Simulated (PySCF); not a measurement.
## Atomic charges by several schemes

Compound: C₃H₇BrOSi.
SMILES with atom numbers: `[Br:1][SiH2:2][O:3][CH:4]1[CH2:5][CH2:6]1` (hydrogens: H7, H8 on Si2; H9 on C4; H10, H11 on C5; H12, H13 on C6)

Geometry (PBE0-D3(BJ)/def2-SVP, Å), atoms numbered from 1 in this order:
```xyz
13
C3H7BrOSi angstrom
Br     2.944   -0.630    2.502
Si     1.951    0.327    0.776
O      0.321    0.091    0.983
C     -0.617    0.453    0.020
C     -1.848   -0.378   -0.069
C     -0.821   -0.435   -1.171
H      2.437   -0.324   -0.471
H      2.290    1.777    0.786
H     -0.718    1.537   -0.121
H     -2.802    0.120   -0.257
H     -1.895   -1.230    0.613
H     -0.200   -1.333   -1.226
H     -1.050    0.023   -2.137
```

Density: PBE0/pcSseg-1 (PySCF); schemes: Mulliken, IAO, Hirshfeld and ESP-fitted. Isolated species at its PBE0-D3(BJ)/def2-SVP geometry (one conformer only). The calculation is non-relativistic, for bromine too.

Task: For which atoms does the sign change between the 4 schemes (beyond +0.03 e in one, beyond −0.03 e in another)?

Result: For none.

Task: Do the Mulliken, IAO, Hirshfeld and ESP-fitted schemes agree on where the charge is lowest?

Result: The schemes don't all agree: Mulliken O3 (-0.603); IAO O3 (-0.625); Hirshfeld O3 (-0.221); ESP-fitted C5 (-0.474).

Task: What partial charge does each atom carry?

Result: In e:

| atom | environment | Mulliken | IAO | Hirshfeld | ESP-fitted |
| --- | --- | --- | --- | --- | --- |
| Br1 | bromine bonded to Si | -0.349 | -0.244 | -0.104 | -0.112 |
| Si2 | oxygen-bound silicon | +0.864 | +0.943 | +0.378 | +0.261 |
| O3 | silyl ether oxygen | -0.603 | -0.625 | -0.221 | -0.316 |
| C4 | sp3 carbon bound to oxygen | +0.055 | +0.065 | +0.030 | +0.160 |
| C5 | three-membered-ring carbon | -0.216 | -0.292 | -0.091 | -0.474 |
| C6 | three-membered-ring carbon | -0.248 | -0.314 | -0.097 | -0.220 |
| H7 | Si–H hydrogen | -0.097 | -0.140 | -0.074 | -0.032 |
| H8 | Si–H hydrogen | -0.096 | -0.141 | -0.074 | -0.024 |
| H9 | methine hydrogen | +0.124 | +0.133 | +0.047 | +0.112 |
| H10 | methylene hydrogen | +0.136 | +0.150 | +0.052 | +0.182 |
| H11 | methylene hydrogen | +0.148 | +0.161 | +0.054 | +0.203 |
| H12 | methylene hydrogen | +0.146 | +0.154 | +0.050 | +0.152 |
| H13 | methylene hydrogen | +0.136 | +0.150 | +0.050 | +0.106 |

Mean size of the charges over all atoms: IAO 0.270 e, Mulliken 0.248 e, ESP-fitted 0.181 e, Hirshfeld 0.102 e. Each set sums to the total charge, 0, to within 0.001 e. The Mulliken scheme gives each basis function's population to the atom it is centred on and halves the overlap population of two atoms between them.

Task: Sum the charges by element, for elements with more than one atom.

Result: 
| element | atoms | Mulliken | IAO | Hirshfeld | ESP-fitted |
| --- | --- | --- | --- | --- | --- |
| C | 3 | -0.410 | -0.541 | -0.159 | -0.534 |
| H | 7 | +0.498 | +0.467 | +0.106 | +0.700 |

Task: How closely do the schemes follow one another over all atoms?

Result: Correlation coefficient and root-mean-square difference: IAO with Hirshfeld 0.99, 0.223 e; Mulliken with IAO 0.99, 0.050 e; Mulliken with Hirshfeld 0.99, 0.200 e; IAO with ESP-fitted 0.81, 0.225 e; Mulliken with ESP-fitted 0.78, 0.214 e; Hirshfeld with ESP-fitted 0.76, 0.142 e.

Task: How many electrons does the IAO scheme count on C6?

Result: Z − q = 6 − (-0.314) = 6.314.

The PBE0/pcSseg-1 NMR shielding run behind this (13 atoms in its input) took 14 s (wall time) on one thread (processor not recorded).
